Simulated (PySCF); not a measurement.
# Correlation energy of Md⁵⁹⁺ (mendelevium, charge +59)

[Kr] 4d6, high-spin 5D determinant. All numbers are calculated (PySCF 2.14, the spin-free X2C one-electron Hamiltonian (Gaussian nucleus), in an uncontracted even-tempered set (18 s from 9.2 bohr⁻², ratio 2.5; 14 p from 12 bohr⁻², ratio 2.5; 8 d from 12 bohr⁻², ratio 2.5; 4 f from 53 bohr⁻², ratio 2.7; 3 g from 79 bohr⁻², ratio 2.7)). Frozen: [Ar] 3d10; 14 electrons correlated; the 36 highest virtual orbitals of each spin left out.

| level | correlation energy (mhartree) |
| --- | --- |
| CCSD | -300.26 |
| (T) | -0.41 |
| CCSD(T) | -300.67 |

Diagnostics: T1 = 0.00019, D1 = 0.0004, largest double amplitude 0.014.

Spin-orbit coupling is strong in this species (close to jj coupling), so the high-spin LS determinant is a model state, not a physical level.

Cost of the coupled-cluster step: 280 s of wall time on 1 thread of Neoverse-V1 (shared host), for 14 correlated electrons.

At this charge the one-electron X2C treatment keeps the bare 1/r₁₂, with no two-electron picture change or Breit term. The effect here is smaller than on the frozen 1s shell; and a scalar Hamiltonian misses the large spin-orbit splitting of the p shells, which matters for ns² → np² pairs.

Spin-orbit coupling is strong in this species, so the high-spin LS determinant is a model state.
